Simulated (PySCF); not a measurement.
Rh(C5H4F)(CO)2 ([O+]#[C-]->[Rh+]1234(<-[C-]#[O+])<-[cH]5[cH]->1[cH]->2[c-]->3(F)[cH]->45, C7H4FO2Rh): shieldings with and without spin–orbit coupling

Geometry (Å), atoms numbered from 1 in this order:
```xyz
15

Rh   -0.010   -0.029   -0.837
C     1.138   -0.133    1.103
F     2.445   -0.290    1.216
C     0.482    1.140    1.096
C    -0.899    0.863    1.045
C    -1.079   -0.570    1.057
C     0.190   -1.193    1.152
H     0.971    2.112    1.113
H    -1.697    1.602    1.014
H    -2.038   -1.085    1.057
H     0.413   -2.255    1.226
C     1.317   -0.056   -2.130
O     2.138   -0.070   -2.929
C    -1.299   -0.048   -2.163
O    -2.105   -0.062   -2.977
```

[PySCF 2.14 with density-fitted X2C routines: GIAO shieldings; PBE0/pcSseg-1 (x2c-TZVPall-2c with s functions decontracted on Rh), no solvent, Gaussian nuclear model, PBE0-D3(BJ)/def2-SVP geometry]

Equivalent atoms are averaged.

Isotropic shieldings, SFX2C-1e:
```csv
atoms,σ (ppm)
Rh1,667
F3,340.2
O13/O15,-77.5
C2,38.5
C4/C7,102.6
C5/C6,102.7
C12/C14,-34.1
H8/H11,25.59
H9/H10,26.47
```

Problem. Give the shieldings of the two-component calculation and the changes.

Solution. 
```json
{"atoms": "Rh1", "place against the nearest atom past Zn": "itself", "spin change": "+598", "σ, full (ppm)": "1265"}
{"atoms": "F3", "place against the nearest atom past Zn": "2 bonds away", "spin change": "+0.9", "σ, full (ppm)": "341.2"}
{"atoms": "O13/O15", "place against the nearest atom past Zn": "2 bonds away", "spin change": "+2.8", "σ, full (ppm)": "-74.7"}
{"atoms": "C2", "place against the nearest atom past Zn": "bonded", "spin change": "+1.5", "σ, full (ppm)": "40.0"}
{"atoms": "C4/C7", "place against the nearest atom past Zn": "bonded", "spin change": "+0.7", "σ, full (ppm)": "103.2"}
{"atoms": "C5/C6", "place against the nearest atom past Zn": "bonded", "spin change": "+0.6", "σ, full (ppm)": "103.3"}
{"atoms": "C12/C14", "place against the nearest atom past Zn": "bonded", "spin change": "+16.3", "σ, full (ppm)": "-17.8"}
{"atoms": "H8/H11", "place against the nearest atom past Zn": "2 bonds away", "spin change": "-0.07", "σ, full (ppm)": "25.52"}
{"atoms": "H9/H10", "place against the nearest atom past Zn": "2 bonds away", "spin change": "-0.12", "σ, full (ppm)": "26.35"}
```

Spin change: spin–orbit X2C less spin-free X2C; at a heavy nucleus it also holds the spin-dependent field terms, which shield all compounds of the element alike (a few ppm at F already). Among H and C the largest spin change is at C12/C14 (bonded): shielded by 16.3 ppm, so its chemical shift falls against a spin-free estimate.

Problem. How much does spin–orbit coupling lower the total energy, and what happens to the HOMO–LUMO gap?

Solution. With screened-nuclear spin–orbit coupling the energy falls by 11.3 eV, nearly all of it in the cores of the heavy atoms; the gap goes from 4.90 to 4.89 eV.

Of two timed runs behind this (inputs of 15 atoms), the shorter took 91 s of wall time and the longer 5 min, on one thread of AMD EPYC 9R14. The hosts were shared with other jobs.
